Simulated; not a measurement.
Reaction (formal exchange of groups at a B–C bond): `BC(O)O` + `Cl[SiH2]Br` → `B[SiH](Cl)Br` + `OCO`

Calculated with an electronic-structure code (gas phase, PBE0-D4/def2-TZVP geometries, no zero-point term in ΔE). CCSD(T)/CBS adds triple-zeta CCSD(T) − MP2 to the extrapolated MP2 energy (def2 sets, frozen cores). This one scheme is used for every species. Functionals use def2-TZVPP. B3LYP here is the variant with VWN-RPA as its local correlation; programs differ in this. For Br outer-core shells are correlated without core-valence functions, which leaves a few kJ/mol of doubt a bond. Scalar relativity is left out up to krypton. One conformer a species, not always the lowest. Close contacts that the SMILES don't draw, and that count in the energies: O···B 1.66 Å in `BC(O)O`; Br···B 2.50 Å in `B[SiH](Cl)Br`.

Problem. Is it downhill or uphill in electronic energy at CCSD(T)/CBS, and by how much? (Best estimate.)

Solution. The calculation gave: Uphill: ΔE = +0.10 eV.

Problem. What do these levels give: r2SCAN-D4, PBE0-D4, B3LYP-D4, B2PLYP, MP2/def2-TZVPP, CCSD(T)/def2-TZVPP? (Best estimate.)

Solution. The program gave: r2SCAN-D4 0.12, PBE0-D4 0.05, B3LYP-D4 0.09, B2PLYP 0.14, MP2/def2-TZVPP 0.16, CCSD(T)/def2-TZVPP 0.12 eV.

Largest T1 diagnostic among the species: 0.013.

In def2-TZVPP, CCSD(T) changes the Hartree–Fock value by +0.04 eV (the triples alone add +0.01 eV) and MP2 changes it by +0.08 eV. The D4 term adds −0.03 eV with B3LYP and −0.02 eV with PBE0; it sums over pairs of atoms, weighted by their polarisabilities, and B3LYP, whose exchange is more repulsive, gets the larger term.

Wall times of runs on species here (5 to 9 atoms): PBE0-D4/def2-TZVPP single point (4 runs), 1 to 3.7 s each; r2SCAN-D4/def2-TZVPP single point (4 runs), 1.9 to 6.5 s each; PBE0-D4/def2-TZVP relaxation (4 runs), 6 to 40 s each; PBE0-D4/def2-TZVP vibrational analysis (3 runs), 38 s to 2.4 min each. They ran on 2 threads of various AMD EPYC and Arm Neoverse processors (where recorded). Some hosts were shared, so the times are rough. The program was a development build.
